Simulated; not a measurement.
Results of a calculation; reference values are marked as such.
The strontium ion Sr+, 37 electrons, occupied as [Kr] 4f1 (not the ground configuration). Level of theory: Dirac Kohn-Sham, PBE, spin-unpolarised, spherical densities, point nucleus; open shells are shared between the two j in proportion to 2j + 1 (a radial shooting solver on a logarithmic mesh with Libxc functionals).

Spin-orbit splittings of the eigenvalues, e(l+1/2) - e(l-1/2), with zeta = 2 splitting/(2l+1) and mean radii in bohr:

| shell | occ. | splitting (eV) | zeta (eV) | <r> j=l-1/2 | <r> j=l+1/2 |
|---|---|---|---|---|---|
| 2p | 6 | 68.41 | 45.61 | 0.1475 | 0.1517 |
| 3p | 6 | 10.49 | 6.993 | 0.4913 | 0.5017 |
| 3d | 10 | 1.831 | 0.7323 | 0.4960 | 0.4997 |
| 4p | 6 | 1.182 | 0.7878 | 1.528 | 1.560 |
| 4d | 0 | 0.08103 | 0.03241 | 2.500 | 2.518 |
| 4f | 1 | 0.00003042 | 8.691e-06 | 8.630 | 8.630 |

Time and hardware: the run behind this took 0.14 s (wall time) on one thread (processor not recorded).
